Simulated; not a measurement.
All-electron atom: the palladium ion Pd3+ in [Kr] 4d7. All-electron calculation, scalar-relativistic Kohn-Sham, PBE, spin-polarised, spherical densities, finite nucleus; open shells are filled with parallel spins first (spin-orbit coupling, left out, can overturn this in heavy ions); Fermi nuclear charge, rms radius 4.5318 fm. Program: a radial shooting solver on a logarithmic mesh with Libxc functionals.

Unscreened Slater integrals over Kohn-Sham orbitals (cm^-1). They are taken over the spin-up orbitals. Empty in this configuration: 5s.

integral    value
F0(4d,4d)  152740
F2(4d,4d)   76967
F4(4d,4d)   50569
F0(4d,4p)  169350
F2(4d,4p)   84351
G1(4d,4p)  106260
G3(4d,4p)   65165
F0(4d,4s)  174680
G2(4d,4s)   78407
F0(4d,5s)   99471
G2(4d,5s)   16956
F0(4p,4p)  192780
F2(4p,4p)  101380
F0(4p,4s)  200800
G1(4p,4s)  136500
F0(4p,5s)  103060
G1(4p,5s)  7848.3
F0(4s,4s)  210070
F0(4s,5s)  104120
G0(4s,5s)  5230.7
F0(5s,5s)   83059

Derived for the open shells (J is the average intra-shell exchange parameter used in DFT+U). 4d: Racah B = F2/49 - 5 F4/441 = 997.4 cm^-1, C = 35 F4/441 = 4013 cm^-1, C/B = 4.02, F4/F2 = 0.657, J = (F2 + F4)/14 = 9110 cm^-1.

Timing: the calculation behind this took 0.26 s on one thread (processor not recorded).
